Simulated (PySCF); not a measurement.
Members of one series of related molecules.

All values: PBE0/pcSseg-1 (PySCF) at GFN2-xTB geometries, gas phase, one conformer each.

(1) Rank by HOMO energy, highest first.
A. `C[C@@H](F)[C@@H]1CC[Si@@H]1N[SiH3]`
B. `C[C@@H](F)[C@H]1CC[Si@H]1C(=O)O`
C. `C[C@@H](F)[C@@H]1CC[Si@H]1C#N`
D. `C[C@@H](F)[C@H]1CC[Si@H]1P`
E. `C[C@@H](F)[C@H]1CC[SiH2]1`
F. `N#CC[Si@@H]1CC[C@H]1[C@H](F)C`

(2) Rank by HOMO–LUMO gap, lowest first.
A. `C[C@@H](F)[C@H]1CC[Si@H]1C(=O)O`
B. `C[C@@H](F)[C@H]1CC[SiH2]1`
C. `[Si@@H]1(NC)CC[C@H]1[C@H](F)C`
D. `C[C@@H](F)[C@H]1CC[Si@@H]1C`
E. `C[C@@H](F)[C@H]1CC[Si@H]1P`
F. `C[C@@H](F)[C@H]1CC[Si@H]1C(Cl)Cl`

(3) Rank by the lowest IAO charge on any atom, highest value first.
A. `C[C@@H](F)[C@@H]1CC[Si@H]1O`
B. `C[C@@H](F)[C@H]1CC[SiH2]1`
C. `C[C@@H](F)[C@@H]1CC[Si@H]1CC#N`
D. `C[C@@H](F)[C@@H]1CC[Si@@H]1N[SiH3]`
E. `C[C@@H](F)[C@H]1CC[Si@@H]1C`
F. `CO[Si@@H]1CC[C@@H]1[C@@H](C)F`

## Answers

(1) A (-7.27 eV), D (-7.46 eV), B (-7.68 eV), E (-7.86 eV), F (-8.10 eV), C (-8.35 eV).

(2) A (6.80 eV), C (7.40 eV), E (7.61 eV), F (7.76 eV), B (8.20 eV), D (8.47 eV).

(3) B (-0.538 e), C (-0.584 e), F (-0.625 e), E (-0.719 e), A (-0.778 e), D (-0.925 e).

All values together:

```
                            SMILES                      change      formula  μ (D)  HOMO (eV)  LUMO (eV)  lowest IAO charge (e)  highest IAO charge (e)  lowest Hirshfeld charge (e)  highest Hirshfeld charge (e)
         C[C@@H](F)[C@H]1CC[SiH2]1                      parent     C5H11FSi   1.69      -7.86       0.34             -0.538 (C)             +0.717 (Si)                   -0.162 (C)                   +0.338 (Si)
      CN[Si@@H]1CC[C@H]1[C@@H](C)F   H on Si replaced by NHCH3    C6H14FNSi   3.19      -6.81       0.59             -0.670 (N)             +0.996 (Si)                   -0.245 (N)                   +0.392 (Si)
    C[C@@H](F)[C@@H]1CC[Si@H]1CC#N   H on Si replaced by CH2CN    C7H12FNSi   4.21      -8.10       0.18             -0.584 (C)             +0.908 (Si)                   -0.243 (N)                   +0.388 (Si)
  C[C@@H](F)[C@H]1CC[Si@H]1C(Cl)Cl   H on Si replaced by CHCl2  C6H11Cl2FSi   2.98      -7.87      -0.10             -0.546 (C)             +0.884 (Si)                   -0.165 (C)                   +0.339 (Si)
        C[C@@H](F)[C@H]1CC[Si@H]1P     H on Si replaced by PH2    C5H12FPSi   1.52      -7.46       0.14             -0.537 (C)             +0.697 (Si)                   -0.166 (C)                   +0.310 (Si)
C[C@@H](F)[C@@H]1CC[Si@@H]1N[SiH3]  H on Si replaced by NHSiH3   C5H14FNSi2   2.03      -7.27       0.08             -0.925 (N)             +0.998 (Si)                   -0.323 (N)                   +0.401 (Si)
       C[C@@H](F)[C@H]1CC[Si@@H]1C     H on Si replaced by CH3     C6H13FSi   1.62      -7.55       0.92             -0.719 (C)             +0.896 (Si)                   -0.210 (C)                   +0.379 (Si)
     CO[Si@@H]1CC[C@@H]1[C@@H](C)F    H on Si replaced by OCH3    C6H13FOSi   0.56      -7.35       0.85             -0.625 (O)             +1.123 (Si)                   -0.221 (O)                   +0.421 (Si)
       C[C@@H](F)[C@@H]1CC[Si@H]1O      H on Si replaced by OH    C5H11FOSi   1.70      -7.60       0.67             -0.778 (O)             +1.122 (Si)                   -0.306 (O)                   +0.419 (Si)
   C[C@@H](F)[C@H]1CC[Si@H]1C(=O)O    H on Si replaced by COOH   C6H11FO2Si   1.69      -7.68      -0.88             -0.537 (C)             +0.830 (Si)                   -0.260 (O)                   +0.366 (Si)
    C=C[Si@@H]1CC[C@@H]1[C@@H](C)F   H on Si replaced by vinyl     C7H13FSi   1.29      -7.43      -0.49             -0.548 (C)             +0.869 (Si)                   -0.166 (C)                   +0.362 (Si)
     C[C@@H](F)[C@@H]1CC[Si@H]1C#N      H on Si replaced by CN    C6H10FNSi   3.50      -8.35      -0.93             -0.533 (C)             +0.870 (Si)                   -0.200 (N)                   +0.407 (Si)
```

Conformers: `[CH3:1][C@@H:2]([F:3])[C@H:4]1[CH2:5][CH2:6][SiH2:7]1` with C1–C2–C4–C5 180°, C2–C4–C5–C6 135°, C4–C5–C6–Si7 -13°, C5–C6–Si7–C4 11°, C2–C4–Si7–C6 -130°; `[CH3:1][NH:2][Si@@H:3]1[CH2:4][CH2:5][C@H:6]1[C@@H:7]([CH3:8])[F:9]` with C1–N2–Si3–C4 165°, C5–C6–C7–C8 173°, N2–Si3–C4–C5 -122°, Si3–C4–C5–C6 13°, C4–C5–C6–C7 -136°, N2–Si3–C6–C5 121°; `[CH3:1][C@@H:2]([F:3])[C@@H:4]1[CH2:5][CH2:6][Si@H:7]1[CH2:8][C:9]#[N:10]` with C1–C2–C4–C5 -62°, C6–Si7–C8–C9 159°, C2–C4–C5–C6 -136°, C4–C5–C6–Si7 15°, C5–C6–Si7–C8 -125°, C2–C4–Si7–C6 131°; `[CH3:1][C@@H:2]([F:3])[C@H:4]1[CH2:5][CH2:6][Si@H:7]1[CH:8]([Cl:9])[Cl:10]` with C1–C2–C4–C5 179°, C6–Si7–C8–Cl9 -68°, C2–C4–C5–C6 106°, C4–C5–C6–Si7 13°, C5–C6–Si7–C8 -127°, C2–C4–Si7–C6 -106°; `[CH3:1][C@@H:2]([F:3])[C@H:4]1[CH2:5][CH2:6][Si@H:7]1[PH2:8]` with C1–C2–C4–C5 72°, C6–Si7–P8–H 157° and -109°, C2–C4–C5–C6 133°, C4–C5–C6–Si7 -12°, C5–C6–Si7–P8 -97°, C2–C4–Si7–C6 -129°; `[CH3:1][C@@H:2]([F:3])[C@@H:4]1[CH2:5][CH2:6][Si@@H:7]1[NH:8][SiH3:9]` with C1–C2–C4–C5 176°, C6–Si7–N8–Si9 100°; `[CH3:1][C@@H:2]([F:3])[C@H:4]1[CH2:5][CH2:6][Si@@H:7]1[CH3:8]` with C1–C2–C4–C5 73°, C2–C4–C5–C6 135°, C4–C5–C6–Si7 -13°, C5–C6–Si7–C8 124°, C2–C4–Si7–C6 -129°; `[CH3:1][O:2][Si@@H:3]1[CH2:4][CH2:5][C@@H:6]1[C@@H:7]([CH3:8])[F:9]` with C1–O2–Si3–C4 171°, C5–C6–C7–C8 78°, O2–Si3–C4–C5 -126°, Si3–C4–C5–C6 11°, C4–C5–C6–C7 106°, O2–Si3–C6–C5 114°; `[CH3:1][C@@H:2]([F:3])[C@@H:4]1[CH2:5][CH2:6][Si@H:7]1[OH:8]` with C1–C2–C4–C5 -61°, C6–Si7–O8–H -84°, C2–C4–C5–C6 -139°, C4–C5–C6–Si7 16°, C5–C6–Si7–O8 -119°, C2–C4–Si7–C6 132°; `[CH3:1][C@@H:2]([F:3])[C@H:4]1[CH2:5][CH2:6][Si@H:7]1[C:8](=[O:9])[OH:10]` with C1–C2–C4–C5 75°, C6–Si7–C8–O9 40°, Si7–C8–O10–H -178°, C2–C4–C5–C6 130°, C4–C5–C6–Si7 -9°, C5–C6–Si7–C8 -100°, C2–C4–Si7–C6 -127°; `[CH2:1]=[CH:2][Si@@H:3]1[CH2:4][CH2:5][C@@H:6]1[C@@H:7]([CH3:8])[F:9]` with C1–C2–Si3–C4 -135°, C5–C6–C7–C8 -176°; `[CH3:1][C@@H:2]([F:3])[C@@H:4]1[CH2:5][CH2:6][Si@H:7]1[C:8]#[N:9]` with C1–C2–C4–C5 -60°, C2–C4–C5–C6 -135°, C4–C5–C6–Si7 14°, C5–C6–Si7–C8 -121°, C2–C4–Si7–C6 131°.

Question: Give the shifts from the parent, `C[C@@H](F)[C@H]1CC[SiH2]1`.

Answer: 
```csv
SMILES,change in μ (D),change in HOMO (eV),change in LUMO (eV)
CN[Si@@H]1CC[C@H]1[C@@H](C)F,+1.50,+1.05,+0.25
C[C@@H](F)[C@@H]1CC[Si@H]1CC#N,+2.52,-0.24,-0.16
C[C@@H](F)[C@H]1CC[Si@H]1C(Cl)Cl,+1.29,-0.01,-0.44
C[C@@H](F)[C@H]1CC[Si@H]1P,-0.17,+0.40,-0.20
C[C@@H](F)[C@@H]1CC[Si@@H]1N[SiH3],+0.34,+0.59,-0.26
C[C@@H](F)[C@H]1CC[Si@@H]1C,-0.07,+0.31,+0.58
CO[Si@@H]1CC[C@@H]1[C@@H](C)F,-1.13,+0.51,+0.51
C[C@@H](F)[C@@H]1CC[Si@H]1O,+0.01,+0.26,+0.33
C[C@@H](F)[C@H]1CC[Si@H]1C(=O)O,0.00,+0.18,-1.22
C=C[Si@@H]1CC[C@@H]1[C@@H](C)F,-0.40,+0.43,-0.83
C[C@@H](F)[C@@H]1CC[Si@H]1C#N,+1.81,-0.49,-1.27
```

Timing: 12 timed runs behind this (PBE0/pcSseg-1 NMR shielding; inputs of 18 to 23 atoms) took 48 s to 2.1 min of wall time each (median 78 s), on one thread of Arm Neoverse N1 or Arm Neoverse V1. The hosts were shared, so the times are rough.
